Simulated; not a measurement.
Species: neutral rhodium. Configuration: [Kr] 4d8 5s1.

All-electron calculation, scalar-relativistic Kohn-Sham, r2SCAN, spin-polarised, spherical densities, finite nucleus; open shells are filled with parallel spins first (spin-orbit coupling, left out, can overturn this in heavy ions); meta-GGA in the generalised Kohn-Sham scheme; Fermi nuclear charge, rms radius 4.4945 fm. Program: a radial shooting solver on a logarithmic mesh with Libxc functionals.

Energy parts (hartree):
total: -4784.73656
kinetic: 4955.38892
electron-nucleus: -11549.30503
Hartree: 1948.21631
exchange-correlation: -139.03677

Orbitals (lengths in bohr, moments of r in powers of bohr):
orbital  occ.  eigenvalue (hartree)      <r>   <1/r>      <r^4>
1s up       1             -848.3749  0.03263   47.05  5.377e-06
1s down     1             -848.3746  0.03263   47.05  5.377e-06
2s up       1             -123.4840   0.1418   10.67  0.0009695
2s down     1             -123.4687   0.1418   10.67  0.0009693
2p up       3             -110.5636   0.1237   10.32  0.0006960
2p down     3             -110.5522   0.1237   10.32  0.0006958
3s up       1             -22.26911   0.3897   3.723    0.04651
3s down     1             -22.26458   0.3897   3.722    0.04649
3p up       3             -17.98550   0.3899   3.540    0.05048
3p down     3             -17.97931   0.3899   3.539    0.05043
3d up       5             -11.15618   0.3704   3.306    0.05106
3d down     5             -11.14394   0.3704   3.305    0.05096
4s up       1              -3.13945   0.9852   1.389      1.833
4s down     1              -3.07771   0.9829   1.393      1.812
4p up       3              -1.93353    1.087   1.242      2.938
4p down     3              -1.86742    1.083   1.246      2.886
4d up       5              -0.25029    1.581  0.8668      22.39
4d down     3              -0.17755    1.590  0.8669      24.42
5s up       1              -0.18401    3.199  0.3995      231.8
5s down     0              -0.11195    3.457  0.3725      355.8
5p up       0              -0.02965    4.481  0.2854       1167

The highest occupied level is 4d down at -4.831 eV. Summed over all electrons, <r^2> = 50.41 bohr^2, which gives a Langevin (diamagnetic) susceptibility term of -39.9 x 10^-6 cm^3/mol. The density falls to 0.001 e/bohr^3 at r = 4.39 bohr. For comparison, the ionisation energy in NIST's Atomic Spectra Database is 7.459 eV (measured). In exact Kohn-Sham theory the highest level is minus the ionisation energy, but local and semilocal functionals leave it too shallow, through self-interaction and a potential that decays too fast; potentials with the right tail come closer.

Run on one thread of a shared host, so times are rough (Arm Neoverse V2): 0.2 s of CPU time, 0.2 s wall, 13 iterations on 2440 mesh points.
